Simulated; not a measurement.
Program: an electronic-structure code. Geometries: PBE0-D4/def2-TZVP. ΔE: electronic, gas phase. CCSD(T)/CBS adds triple-zeta CCSD(T) − MP2 to the extrapolated MP2 energy (def2 sets, frozen cores). This one scheme is used for every species. Each species was taken in one conformer, which may not be the lowest.

Consider the substitution at a C–B bond: `[SiH3]NCBCl` + NH₃ → `NCN[SiH3]` + `BCl`.

```tsv
species	SCS-MP2/def2-QZVPP energy (Eh)
`[SiH3]NCBCl`	-870.52474
NH₃	-56.47914
`NCN[SiH3]`	-441.25175
`BCl`	-485.73138
```

Problem. Work out ΔE.

Solution. ΔE = (-441.25175) + (-485.73138) − (-870.52474) − (-56.47914) = 0.02075 Eh = +54.5 kJ/mol. CCSD(T)/CBS gives +58.5 kJ/mol.

Largest T1 diagnostic among the species: 0.012.

In def2-TZVPP, CCSD(T) changes the Hartree–Fock value by +13.8 kJ/mol (the triples alone add +1.4 kJ/mol) and MP2 changes it by +16.7 kJ/mol. The D4 term adds +4.9 kJ/mol with B3LYP and +2.9 kJ/mol with PBE0; it sums over pairs of atoms, weighted by their polarisabilities, and B3LYP, whose exchange is more repulsive, gets the larger term.

B3LYP here is the variant with VWN-RPA as its local correlation; programs differ in this.

Wall-clock times of runs on species here (4 to 12 atoms): PBE0-D4/def2-TZVPP single point (4 runs), 0.46 to 2.5 s each; CCSD(T)/def2-TZVPP single point (4 runs), 1.1 to 98 s each. They ran on 2 to 4 threads of various AMD EPYC, Arm Neoverse and Intel Xeon processors (where recorded). Some hosts were shared, and the program was a development build.
